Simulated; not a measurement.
Values are calculated unless marked as measured or tabulated.
Numerical settings for the francium ion Fr3+, [Hg] 6p4. Code: a radial shooting solver on a logarithmic mesh with Libxc functionals. Model: Dirac Kohn-Sham, PBE, spin-unpolarised, spherical densities, finite nucleus; open shells are shared between the two j in proportion to 2j + 1; Fermi nuclear charge, rms radius 5.6951 fm. The defaults (mesh step 0.008 in ln r, mesh end at 40 bohr or more with all orbitals vanishing there, Anderson mixing 0.5 over 9 steps, residual threshold near 1e-9 with the energy settled to 1e-9 hartree or 1e-11 of itself, here a cap of 93 iterations) give E = -24316.240 hartree and 6p3/2 at -35.328 eV in 15 iterations. Run on one thread of a shared host, so times are rough (Arm Neoverse V1): 0.18 s of CPU time, 0.18 s wall, 15 iterations on 2259 mesh points. Changes against that run (0 stands for a change within the tolerance of the run):

setting                    iterations         converged  E (mhartree)  e(6p3/2) (meV)  CPU (s)
mesh step in ln r 0.003            15               yes             0               0     0.46
mesh step in ln r 0.08              2                no      diverged               -     0.02
mesh step in ln r 0.12              4                no      diverged               -     0.01
mesh end (bohr) 2                  14  level above zero     +1.41e+04          +9e+04     0.13
mesh end (bohr) 8                  15               yes      +0.00465          +0.235     0.18
residual threshold 0.01             8               yes             0           +1.75     0.13
residual threshold 1e-13           24               yes             0               0     0.24
mixing 2.5                         18               yes             0               0     0.21
linear mixing, mixing 0.2          89               yes             0               0     0.77
linear mixing, mixing 0.5          30               yes             0               0     0.29
mixing history 20                  20               yes             0               0     0.22
iteration cap 3                     3                no         +73.1            -944     0.06

Settled on a wrong energy, with an occupied level pushed above zero by the early mesh end: mesh end (bohr) 2 (+14.1 hartree). Apart from these: no run marked as converged misses the energy by more than 1 mhartree. A mesh that ends early acts as a hard wall.
